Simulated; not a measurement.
Ac9+, configuration [Hg] (the NIST ground configuration).

Calculated with a radial shooting solver on a logarithmic mesh with Libxc functionals: scalar-relativistic Kohn-Sham, PBE, spin-unpolarised, spherical densities, point nucleus.

Energy parts (hartree):
total: -25685.6750
kinetic: 29849.2922
electron-nucleus: -64385.7757
Hartree: 9291.9368
exchange-correlation: -441.1282

Orbitals (lengths in bohr, moments of r in powers of bohr; <r^-3> diverges for s and p1/2; r(90%) holds 90 % of the orbital's charge):
| orbital | occ. | eigenvalue (hartree) | r(90%) | <r^-3> |
|---|---|---|---|---|
| 1s | 2 | -3940.989 | 0.0264 | - |
| 2s | 2 | -730.9361 | 0.0938 | - |
| 2p | 6 | -614.1549 | 0.0909 | 41340 |
| 3s | 2 | -185.3913 | 0.228 | - |
| 3p | 6 | -152.7024 | 0.237 | 9899 |
| 3d | 10 | -122.9759 | 0.223 | 1131 |
| 4s | 2 | -49.17168 | 0.483 | - |
| 4p | 6 | -38.48224 | 0.523 | 2555 |
| 4d | 10 | -27.25850 | 0.558 | 264.1 |
| 4f | 14 | -15.18507 | 0.589 | 57.80 |
| 5s | 2 | -13.72741 | 1.01 | - |
| 5p | 6 | -10.48551 | 1.14 | 578.9 |
| 5d | 10 | -6.94534 | 1.36 | 48.59 |
| 6s | 2 | -5.16779 | 2.04 | - |

The highest occupied level is 6s at -140.62 eV. The density falls to 0.001 e/bohr^3 at r = 2.65 bohr. For comparison, the ionisation energy in NIST's Atomic Spectra Database is 144 eV (theoretical). In exact Kohn-Sham theory the highest level is minus the ionisation energy, but local and semilocal functionals leave it too shallow, through self-interaction and a potential that decays too fast; potentials with the right tail come closer.

Beside tabulated values, note that scalar-relativistic runs lack spin-orbit coupling.

Time and hardware: the calculation behind this took 0.17 s of wall time on one thread (processor not recorded).
